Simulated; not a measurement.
Species: Th31+. Configuration: [Kr] 4d10 4f13. All-electron calculation, Dirac Kohn-Sham, exchange-only PBE, spin-unpolarised, spherical densities, finite nucleus; open shells fill j = l - 1/2 first; Fermi nuclear charge, rms radius 5.7848 fm. Program: a radial shooting solver on a logarithmic mesh with Libxc functionals.

Unscreened Slater integrals over Kohn-Sham orbitals (eV). Large and small components are both included.

| integral | value |
|---|---|
| F0(4f7/2,4f7/2) | 70.171 |
| F2(4f7/2,4f7/2) | 36.660 |
| F4(4f7/2,4f7/2) | 23.788 |
| F6(4f7/2,4f7/2) | 17.359 |
| F0(4f7/2,4f5/2) | 70.618 |
| F2(4f7/2,4f5/2) | 36.835 |
| F4(4f7/2,4f5/2) | 23.889 |
| G2(4f7/2,4f5/2) | 36.505 |
| G4(4f7/2,4f5/2) | 23.685 |
| G6(4f7/2,4f5/2) | 17.283 |
| F0(4f7/2,4d5/2) | 68.102 |
| F2(4f7/2,4d5/2) | 33.983 |
| F4(4f7/2,4d5/2) | 22.061 |
| G1(4f7/2,4d5/2) | 36.510 |
| G3(4f7/2,4d5/2) | 24.568 |
| G5(4f7/2,4d5/2) | 17.862 |
| F0(4f7/2,4d3/2) | 69.095 |
| F2(4f7/2,4d3/2) | 34.614 |
| G3(4f7/2,4d3/2) | 25.191 |
| G5(4f7/2,4d3/2) | 18.266 |
| F0(4f5/2,4f5/2) | 71.077 |
| F2(4f5/2,4f5/2) | 37.024 |
| F4(4f5/2,4f5/2) | 24.000 |
| F0(4f5/2,4d5/2) | 68.498 |
| F2(4f5/2,4d5/2) | 34.017 |
| F4(4f5/2,4d5/2) | 22.032 |
| G1(4f5/2,4d5/2) | 36.199 |
| G3(4f5/2,4d5/2) | 24.374 |
| G5(4f5/2,4d5/2) | 17.724 |
| F0(4f5/2,4d3/2) | 69.512 |
| F2(4f5/2,4d3/2) | 34.673 |
| G1(4f5/2,4d3/2) | 37.740 |
| G3(4f5/2,4d3/2) | 25.256 |
| F0(4d5/2,4d5/2) | 67.170 |
| F2(4d5/2,4d5/2) | 34.276 |
| F4(4d5/2,4d5/2) | 23.190 |
| F0(4d5/2,4d3/2) | 68.076 |
| F2(4d5/2,4d3/2) | 34.637 |
| G2(4d5/2,4d3/2) | 34.402 |
| G4(4d5/2,4d3/2) | 23.283 |
| F0(4d3/2,4d3/2) | 69.034 |
| F2(4d3/2,4d3/2) | 35.084 |

Run time: the run behind this took 0.1 s of wall time on one thread (processor not recorded).
